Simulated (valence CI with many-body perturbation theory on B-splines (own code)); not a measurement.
Questions on Lv⁸³⁺

Method: configuration interaction combined with many-body perturbation theory (CI+MBPT): five valence electrons over a frozen Dirac-Fock core [Ar] 3d10, radial functions for each j: 11 s, 11 p, 10 d, 8 f, 5 g, 2 h, with the one-electron correlation potential Σ1, the two-electron term Σ2, the three-electron term Σ3, Breit, model QED; selected CI, second order for the rest, scaled by the run's own slope (own B-spline code, finite nucleus).

No measured spectrum was set against this ion. As an estimate, large intervals hold to a few tenths of a per cent, small ones and those within an open d or f shell to about a per cent. Among the levels kept, up to 2300 cm⁻¹ of a level comes from second order outside the variational space, and about a tenth of that is noise between levels of different J, which matters for small intervals. The start configuration was taken from a lighter ion of the sequence.

Levels are named by their leading jj configuration (3d3/2^4 stands for four electrons in 3d with j = 3/2), which in mixed levels can hold well under half, so a name can repeat and another be missing.

Rates and lifetimes use the calculated energies. Strong lines usually hold to 10 to 20 %, long lifetimes can be off by a factor of two.

Q: What is the ground level?

A: (4s^2 4p1/2^2 4p3/2) J=3/2, composition 50 % 4s²4p³ ²P° + 28 % 4s²4p³ ²D° + 23 % 4s²4p³ ⁴S°, g = 1.322.

Q: Name the longest-lived excited levels whose lifetime is computed, and their main decay.

A: (4s^2 4p1/2 4p3/2 4d5/2) J=9/2 at 1690.5 eV lives 224 ps, mostly by E2 to (4s^2 4p1/2^2 4d5/2) J=5/2; (4s^2 4p1/2 4p3/2^2) J=1/2 at 1187.9 eV lives 101 ps, mostly by M1 to (4s^2 4p1/2^2 4p3/2) J=3/2; (4s^2 4p1/2 4p3/2 4d5/2) J=7/2 at 1680.1 eV lives 80.2 ps, mostly by M1 to (4s^2 4p1/2^2 4d5/2) J=5/2.

Q: Where does the other parity begin?

A: At (4s^2 4p1/2^2 4d3/2) J=3/2, 315.4 eV.

Q: What is the ionisation energy?

A: 7243.3 eV.

Q: Among levels below 2674.7 eV, which E1 lines absorb most strongly from the ground level?

A: to (4s^2 4p1/2 4p3/2 4d3/2) J=5/2 at 0.8176 nm, f = 1.03; to (4s^2 4p1/2 4p3/2 4d3/2) J=3/2 at 0.8153 nm, f = 1.01; to (4s 4p1/2^2 4p3/2^2) J=3/2 at 0.8741 nm, f = 0.463.

Q: How well does LS coupling describe the low levels?

A: Among the lowest 20 levels the leading LS term, summed over configurations, holds 55 % on average. For single configurations the figures are 55 % in LS and 98 % in jj coupling. Terms mix most in the J = 5/2 level at 532.2 eV, where the leading one holds 37 %.

Cost: a run of the calculation behind this took 4 min of wall time on one thread of Arm Neoverse V2. The host was shared with other jobs, which can slow a run.
